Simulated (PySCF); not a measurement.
A GIAO shielding run with PySCF (density fitting, scalar relativity only through the core potential, gas phase) on Y(NH2)3 (SMILES [NH2][Y]([NH2])[NH2]):

```
{"job": {"kind": "nmr", "xc": "PBE0", "basis": {"default": "pcSseg-1", "Y": "def2-TZVP"}}, "charge": 0, "multiplicity": 1}
Y      0.002151    -0.001393    -0.009695
N      2.113435     0.410266    -0.016721
H      2.878220    -0.265156    -0.009045
H      2.563084     1.326220    -0.028515
N     -1.410220     1.620967    -0.002736
H     -2.428535     1.557368     0.011510
H     -1.202716     2.620004    -0.013899
N     -0.700828    -2.033677     0.016359
H     -0.142557    -2.887722     0.022059
H     -1.672024    -2.346897     0.030672
```

Hardware: 1 thread of an x86-64 server CPU, shared host. The job also computes population analyses, field gradients.

Problem. How large is the calculation?

Solution. 38 electrons, 121 basis functions and 663 auxiliary functions.

Problem. How long does it take?

Solution. 12 s of wall time, with 11 SCF cycles and 5 response iterations. Times on a shared host scatter by some tens of per cent.

Problem. And these other runs on the same molecule and hardware: GIAO shielding at wB97X-D/pcSseg-1 (def2-TZVP on Y)?

Solution. wB97X-D/pcSseg-1 (def2-TZVP on Y): 121 functions, 16 s.
